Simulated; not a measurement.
Reactions of C$_{2}$H$_{10}$GeSi, SMILES `C[CH2][GeH2][SiH3]`.

Calculated with an electronic-structure code (gas phase, PBE0-D4/def2-TZVP geometries, no zero-point term in ΔE). CCSD(T)/CBS adds triple-zeta CCSD(T) − MP2 to the extrapolated MP2 energy (def2 sets, frozen cores). This one scheme is used for every species. Functionals use def2-TZVPP. For Br, Ge outer-core shells are correlated without core-valence functions, which leaves a few kJ/mol of doubt a bond. Scalar relativity is left out up to krypton. Each species was taken in one conformer, which may not be the lowest.

```json
{"reaction": "`C[CH2][GeH2][SiH3]` → `C[CH2][GeH3]` + `[SiH2]`", "ωB97X-V (kcal/mol)": "62.6", "ωB97M-V (kcal/mol)": "58.8"}
{"reaction": "`C[CH2][GeH2][SiH3]` + `O[Si](Cl)(Cl)Cl` → `[SiH3]O[Si](Cl)(Cl)Cl` + `C[CH2][GeH3]`", "ωB97X-V (kcal/mol)": "-21.0", "ωB97M-V (kcal/mol)": "-21.2"}
{"reaction": "`C[CH2][GeH2][SiH3]` + CH₄ → `C[CH2][GeH2][CH3]` + SiH₄", "ωB97X-V (kcal/mol)": "8.0", "ωB97M-V (kcal/mol)": "7.8"}
{"reaction": "`C[CH2][GeH2][SiH3]` + `N=C(O)F` → `O/C(F)=N/[SiH3]` + `C[CH2][GeH3]`", "ωB97X-V (kcal/mol)": "-7.9", "ωB97M-V (kcal/mol)": "-8.3"}
{"reaction": "`C[CH2][GeH2][SiH3]` + H₂O → `[OH][GeH2][SiH3]` + `CC`", "ωB97X-V (kcal/mol)": "-9.5", "ωB97M-V (kcal/mol)": "-8.7"}
{"reaction": "`C[CH2][GeH2][SiH3]` → `[SiH3][GeH3]` + `C=C`", "ωB97X-V (kcal/mol)": "32.3", "ωB97M-V (kcal/mol)": "30.6"}
{"reaction": "`C[CH2][GeH2][SiH3]` + HCl → `C[CH2][GeH2][Cl]` + SiH₄", "ωB97X-V (kcal/mol)": "-16.8", "ωB97M-V (kcal/mol)": "-16.9"}
{"reaction": "`C[CH2][GeH2][SiH3]` + `C[Si](O)(O)Br` → `C[Si](O)(Br)O[SiH3]` + `C[CH2][GeH3]`", "ωB97X-V (kcal/mol)": "-20.9", "ωB97M-V (kcal/mol)": "-21.1"}
{"reaction": "`C[CH2][GeH2][SiH3]` + `C[S][GeH3]` → `C[S][GeH2][SiH3]` + `C[CH2][GeH3]`", "ωB97X-V (kcal/mol)": "-0.4", "ωB97M-V (kcal/mol)": "-0.5"}
{"reaction": "`C[CH2][GeH2][SiH3]` + H₂ → `C[CH2][GeH3]` + SiH₄", "ωB97X-V (kcal/mol)": "-1.8", "ωB97M-V (kcal/mol)": "-1.7"}
```

Q: Give the CCSD(T)/CBS values in the same order. (Estimate.)

A: Computed: 60.6, -21.1, 8.2, -7.5, -6.7, 30.6, -15.4, -21.1, -0.7, -0.6 kcal/mol.

Largest T1 diagnostic: 0.014, for `[SiH2]`.

Wall-clock times of runs on species here (2 to 14 atoms): PBE0-D4/def2-TZVPP single point (22 runs), 0.05 to 14 s each on 2 to 4 threads, plus one NVIDIA H100 GPU for 3 of the runs; PBE0-D4/def2-TZVP vibrational analysis (18 runs), 0.15 s to 2.7 min each on 2 to 4 threads, plus one NVIDIA H100 GPU for one of the runs. They ran on various AMD EPYC, Arm Neoverse and Intel Xeon processors (where recorded). Some hosts and some GPUs were shared, so the times are rough. The program was a development build.
